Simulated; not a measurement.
All-electron atom: Rb I in [Kr] 7d1 (not the ground configuration). All-electron calculation, scalar-relativistic Kohn-Sham, SCAN, spin-unpolarised, spherical densities, finite nucleus; meta-GGA in the generalised Kohn-Sham scheme; Fermi nuclear charge, rms radius 4.2036 fm. Program: a radial shooting solver on a logarithmic mesh with Libxc functionals.

Normalised radial functions P(r) = r R(r), r in bohr:

r              4p       7d
0.008361   0.0120   0.0000
0.01198    0.0225   0.0000
0.01718    0.0411   0.0001
0.02482    0.0731   0.0003
0.03557    0.1207   0.0008
0.05099    0.1822   0.0020
0.07367    0.2393   0.0046
0.1056     0.2426   0.0097
0.1513     0.1314   0.0178
0.2187    -0.1161   0.0279
0.3134    -0.3597   0.0342
0.4492    -0.3598   0.0288
0.6491     0.0173   0.0060
0.9303     0.5467  -0.0297
1.333      0.8412  -0.0661
1.927      0.7136  -0.0876
2.762      0.3718  -0.0821
3.958      0.1113  -0.0476
5.719      0.0155   0.0192
8.197      0.0009   0.0936
11.75      0.0000   0.0878
16.98      0.0000  -0.0638
24.33      0.0000  -0.1300
34.88      0.0000   0.0820
50.39      0.0000   0.1950
72.22      0.0000   0.0206
103.5      0.0000   0.0002

4p: eigenvalue -21.216 eV, 2 radial nodes at r = 0.187, 0.641 bohr, <r> = 1.71 bohr, 90 % of the charge inside 2.58 bohr. 7d: eigenvalue -0.305 eV, 4 radial nodes at r = 0.695, 5.22, 14.9, 31.1 bohr, <r> = 41.1 bohr, 90 % of the charge inside 56.2 bohr.

Cost: the calculation behind this took 0.22 s of wall time on one thread (processor not recorded).
